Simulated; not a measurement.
Problem. These are the eigenvalues of the occupied orbitals of an atom or ion with whole-number occupations (hartree). Calculated with a radial shooting solver on a logarithmic mesh with Libxc functionals: scalar-relativistic Kohn-Sham, PBE, spin-polarised, spherical densities, finite nucleus; Fermi nuclear charge, rms radius of each element as measured or else 0.836 A^(1/3) + 0.57 fm.

| orbital | eigenvalue |
|---|---|
| 1s up | -5877.672 |
| 1s down | -5877.663 |
| 2s up | -1328.282 |
| 2s down | -1327.634 |
| 2p up | -1098.575 |
| 2p down | -1097.978 |
| 3s up | -494.8095 |
| 3s down | -493.9017 |
| 3p up | -430.9099 |
| 3p down | -430.0590 |
| 3d up | -389.1403 |
| 3d down | -388.0819 |

Which element is it, and in what charge state? The configuration may be excited. Open shells, if any, are filled with parallel spins first.

Solution. Z = 103, lawrencium, charge +78: Lr78+ in [Ar] 3d7. The list shows which subshells hold electrons but not how many an open one holds; the 1s level, -5877.7 hartree, gives Z - s = 108.4 by -(Z - s)^2/2, which with screening and relativity narrows Z to a few neighbours, and the depths of the outer levels then fix element, charge and occupations together.

The run behind this took 0.15 s on one thread (processor not recorded).
